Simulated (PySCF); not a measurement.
## Am (americium, neutral) across methods

[Rn] 5f7 6d2, high-spin 10F determinant (an excited configuration). Computed with PySCF 2.14 in cc-pVDZ-X2C (9s8p6d4f1g, 100 functions), with the spin-free X2C one-electron Hamiltonian (Gaussian nucleus).

```json
{"method": "PBE0", "E (hartree)": "-30393.15", "mean ε 6p β (eV)": "-20.560", "mean ε 5f α (eV)": "-3.641", "mean ε 6d α (eV)": "-1.629", "Σ⟨r²⟩ (bohr²)": "87.88", "⟨S²⟩": "24.753"}
{"method": "r2SCAN", "E (hartree)": "-30393.06", "mean ε 6p β (eV)": "-19.579", "mean ε 5f α (eV)": "-2.021", "mean ε 6d α (eV)": "-1.116", "Σ⟨r²⟩ (bohr²)": "88.18", "⟨S²⟩": "24.753"}
{"method": "UHF", "E (hartree)": "-30384.73497", "mean ε 6p β (eV)": "-23.498", "mean ε 5f α (eV)": "-8.296", "mean ε 6d α (eV)": "-3.205", "Σ⟨r²⟩ (bohr²)": "87.16", "⟨S²⟩": "24.757"}
{"method": "LDA", "E (hartree)": "-30376.43", "mean ε 6p β (eV)": "-19.587", "mean ε 5f α (eV)": "-2.061", "mean ε 6d α (eV)": "-1.040", "Σ⟨r²⟩ (bohr²)": "88.63", "⟨S²⟩": "24.752"}
```

**Question.** Estimate the same row for PBE.

**Answer.** E (hartree) = -30393.98; mean ε 6p β (eV) = -19.213; mean ε 5f α (eV) = -1.959; mean ε 6d α (eV) = -1.007; Σ⟨r²⟩ (bohr²) = 88.92; ⟨S²⟩ = 24.752.

Spin-orbit coupling, absent here, splits the open shell strongly.
